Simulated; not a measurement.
Geometry (Å), basis def2-TZVP:
```xyz
2

Cs     0.00000     0.00000    -1.22010
Br     0.00000     0.00000     1.91730
```

Output of a run of the program:

```
WARN dft: RAYON_NUM_THREADS=1 ignored (pool sized by the plan → 1); use --threads N
Functional definition: HF
integrals: 0.02 GiB planned
652 factors; integrals over basis functions are off by at most 3.8e-4 eV
mean field: 0.16 GiB planned
mean field evaluation 1: about -70540.8762 eV, gradient 1.6e1 eV
mean field evaluation 2: about -70540.9375 eV, gradient 1.6e1 eV
mean field evaluation 4: about -70541.9074 eV, gradient 1.1e0 eV
mean field evaluation 8: about -70541.9153 eV, gradient 8.1e-3 eV
mean field -70541.91525882 eV, -2592.3675707340 hartree, gradient 1.4e-5 eV, S^2 0.000000; 0 other end points of the search recorded, 0 dependent functions left out
the calculation of the forces begins
reference -70541.91525882 eV, -2592.3675707340 hartree; 22, 22 occupied and 55, 55 virtual orbitals, 652 factors
relax step   1: F+E_penalty+E_count = -70541.91525882 eV  Δ(F+E_penalty+E_count) = +0.000e0 eV  max|allowed force component| = 2.880e-1 eV/Å  Δτ_max = 0.0000 Å  (39 SCF iters, accepted)
these checks for a lower state are left out or cut short: starts, cluster_reference, orbital_swaps, neighbouring_geometries, increment
integrals: 0.02 GiB planned
652 factors; integrals over basis functions are off by at most 3.6e-4 eV
mean field: 0.16 GiB planned
mean field evaluation 16: about -70541.9183 eV, gradient 8.7e-1 eV
mean field -70541.92373863 eV, -2592.3678823614 hartree, gradient 2.8e-5 eV, S^2 0.000000; 0 other end points of the search recorded, 0 dependent functions left out
the calculation of the forces begins
reference -70541.92373863 eV, -2592.3678823614 hartree; 22, 22 occupied and 55, 55 virtual orbitals, 652 factors
relax step   2: F+E_penalty+E_count = -70541.92373863 eV  Δ(F+E_penalty+E_count) = -8.480e-3 eV  max|allowed force component| = 1.182e-1 eV/Å  Δτ_max = 0.0211 Å  (39 SCF iters, accepted)
these checks for a lower state are left out or cut short: starts, cluster_reference, orbital_swaps, neighbouring_geometries, increment
integrals: 0.02 GiB planned
652 factors; integrals over basis functions are off by at most 3.4e-4 eV
mean field: 0.16 GiB planned
mean field evaluation 32: about -70541.9256 eV, gradient 2.7e-5 eV
mean field -70541.92563304 eV, -2592.3679519798 hartree, gradient 2.7e-5 eV, S^2 0.000000; 0 other end points of the search recorded, 0 dependent functions left out
the calculation of the forces begins
reference -70541.92563304 eV, -2592.3679519798 hartree; 22, 22 occupied and 55, 55 virtual orbitals, 652 factors
relax step   3: F+E_penalty+E_count = -70541.92563304 eV  Δ(F+E_penalty+E_count) = -1.894e-3 eV  max|allowed force component| = 1.263e-2 eV/Å  Δτ_max = 0.0147 Å  (39 SCF iters, accepted)
these checks for a lower state are left out or cut short: starts, cluster_reference, orbital_swaps, neighbouring_geometries, increment
integrals: 0.02 GiB planned
652 factors; integrals over basis functions are off by at most 3.4e-4 eV
mean field: 0.16 GiB planned
mean field -70541.92565637 eV, -2592.3679528371 hartree, gradient 1.9e-5 eV, S^2 0.000000; 0 other end points of the search recorded, 0 dependent functions left out
the calculation of the forces begins
reference -70541.92565637 eV, -2592.3679528371 hartree; 22, 22 occupied and 55, 55 virtual orbitals, 652 factors
relax step   4: F+E_penalty+E_count = -70541.92565637 eV  Δ(F+E_penalty+E_count) = -2.333e-5 eV  max|allowed force component| = 6.888e-5 eV/Å  Δτ_max = 0.0019 Å  (28 SCF iters, accepted)
integrals: 0.02 GiB planned
652 factors; integrals over basis functions are off by at most 3.4e-4 eV
mean field: 0.16 GiB planned
mean field -70541.92565637 eV, -2592.3679528371 hartree, gradient 1.9e-5 eV, S^2 0.000000; 1 other end points of the search recorded, 0 dependent functions left out
the calculation of the forces begins
reference -70541.92565637 eV, -2592.3679528371 hartree; 22, 22 occupied and 55, 55 virtual orbitals, 652 factors
Total energy: -70541.92565637 eV, -2592.3679528371 hartree
Atom 0 at     0.000000     0.000000    -1.257690 Å, force    -0.000000    -0.000000     0.000069 eV/Å
Atom 1 at    -0.000000    -0.000000     1.954888 Å, force     0.000000     0.000000    -0.000069 eV/Å
Dipole moment:     0.000000     0.000000    -2.551021 e Å
```

Q: Write an input that produces this run.

A: This is not unique; one that fits is 
Input:
```yaml
crystal:
  periodic: [false, false, false]
  atoms:
    - {symbol: Cs, position_ang: [-0.00000000, -0.00000000, -1.22009712]}
    - {symbol: Br, position_ang: [0.00000000, 0.00000000, 1.91729547]}
basis:
  gaussian:
    orbitals: def2-TZVP
hamiltonian:
  xc: {name: HF}
relax: {f_tol: 0.003, max_steps: 100}
```
